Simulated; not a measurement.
Born–Oppenheimer molecular dynamics of C$_{3}$H$_{5}$NSi (10 atoms, charge 0, multiplicity 1). It goes on from the last frame of an earlier run, with new velocities.

Computed with an electronic-structure code, RHF/def2-SVP.

```
ensemble                      : NVE (Milne-controlled integrator)
time step                     : 1 fs
steps asked                   : 100
starting velocities drawn for : 400 K
seed                          : 978774
```

First frame:

```xyz
10
Properties=species:S:1:pos:R:3
Si -0.580 -1.374 -0.718
C 0.087 0.245 0.214
C 1.397 0.616 -0.059
N 2.357 1.243 -0.076
C -0.417 1.162 1.088
H -0.893 -1.713 -2.201
H -1.582 -2.094 0.204
H 0.674 -1.814 -0.261
H 0.094 2.114 1.404
H -1.498 1.276 1.493
```

Q: How far do the bonds stretch over the last three quarters of this one trajectory? (Pairs bonded in most of those frames.)

A: 
```
  bond  mean (Å)  spread (Å)  shortest  longest
Si1–C2     1.928       0.033      1.88     2.02
Si1–H6     1.499       0.046      1.43     1.58
Si1–H7     1.495       0.070      1.38     1.59
Si1–H8     1.493       0.057      1.41     1.59
 C2–C3     1.463       0.048      1.38     1.55
 C2–C5     1.339       0.022      1.30     1.38
 C3–N4     1.138       0.018      1.10     1.17
 C5–H9     1.091       0.032      1.03     1.14
C5–H10     1.094       0.055      1.00     1.18
```

Mean temperature of the second half: 1222 K. The conserved energy stayed within 0.8 meV per atom of its start (net change -0.33 meV per atom), so the integration is sound. The system heated up, since it started high on the potential surface and ran downhill. A run of 0.1 ps of so small a system gives no equilibrium averages.

Run time: 2.7 min on 1 CPU thread of a shared host.
